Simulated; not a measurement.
`N=C=C[SiH2][SiH3]` + H₂ → `N=C=C[SiH3]` + SiH₄ at 600 K and 1 bar (hydrogenolysis of the Si–Si bond).

Gas-phase electronic energies from the program, PBE0-D4/def2-TZVP geometries. CCSD(T)/CBS is the MP2 limit (def2-TZVPP, def2-QZVPP) plus CCSD(T) − MP2 in def2-TZVPP, frozen cores. This one scheme is used for every species. Each species was taken in one conformer, which may not be the lowest.

```tsv
species	CCSD(T)/CBS energy (Eh)	H − E (kJ/mol)	S (J/(mol·K))
`N=C=C[SiH2][SiH3]`	-713.11950	274.9	482.1
H₂	-1.17544	43.9	150.8
`N=C=C[SiH3]`	-422.83912	209.1	386.1
SiH₄	-291.46306	108.7	242.3
```

H − E and S are ideal-gas, rigid-rotor, harmonic terms from PBE0-D4/def2-TZVP, for one conformer and one mirror image of each species. For small species the MP2-based limit differs from directly extrapolated CCSD(T) by up to some mEh (0.8 for H₂); such offsets cancel only in part. 1 Eh = 2625.50 kJ/mol, R = 8.31446 J/(mol·K).

Q: By hand: ΔE, ΔH, ΔS and ΔG.

A: ΔE = (-422.83912) + (-291.46306) − (-713.11950) − (-1.17544) = -0.00724 Eh = -19.0 kJ/mol. Δ(H − E) = 209.1 + 108.7 − 274.9 − 43.9 = -1.0, so ΔH = -20.0 kJ/mol. ΔS = 386.1 + 242.3 − 482.1 − 150.8 = -4.5 J/(mol·K). ΔG = -20.0 − 600 × (-4.5)/1000 = -17.3 kJ/mol.

Q: By hand: the equilibrium constant, and the temperature at which ΔG would vanish if ΔH and ΔS stayed fixed.

A: log₁₀ K = −ΔG/(RT ln 10) = 1.5. ΔG = 0 at ΔH/ΔS = 4444 K, far beyond where these terms or the molecules hold.

The number of gas molecules stays the same, so ΔS is small and ΔH decides. A doubt of 5 kJ/mol in ΔE shifts log₁₀ K by 0.4 here. Other conformers and mirror images would add mixing entropy, several J/(mol·K) or more a flexible species. Modes under 60 cm⁻¹, often nearly free rotors, make the harmonic entropy too high. These are equilibria of isolated gas molecules and say nothing of rates. Largest T1 diagnostic: 0.015 (customary marks: 0.02 for closed shells, 0.045 for open ones).

Wall-clock times of runs on species here (2 to 12 atoms): PBE0-D4/def2-TZVPP single point (4 runs), 0.05 to 2.8 s each; MP2/def2-QZVPP single point (2 runs), 15 to 20 s each; PBE0-D4/def2-TZVP relaxation (4 runs), 0.15 to 38 s each; PBE0-D4/def2-TZVP vibrational analysis (4 runs), 0.15 s to 2 min each. They ran on 2 to 4 threads of Arm Neoverse V1 or Intel Xeon 6975P-C (where recorded). Some hosts were shared, and the program was a development build.
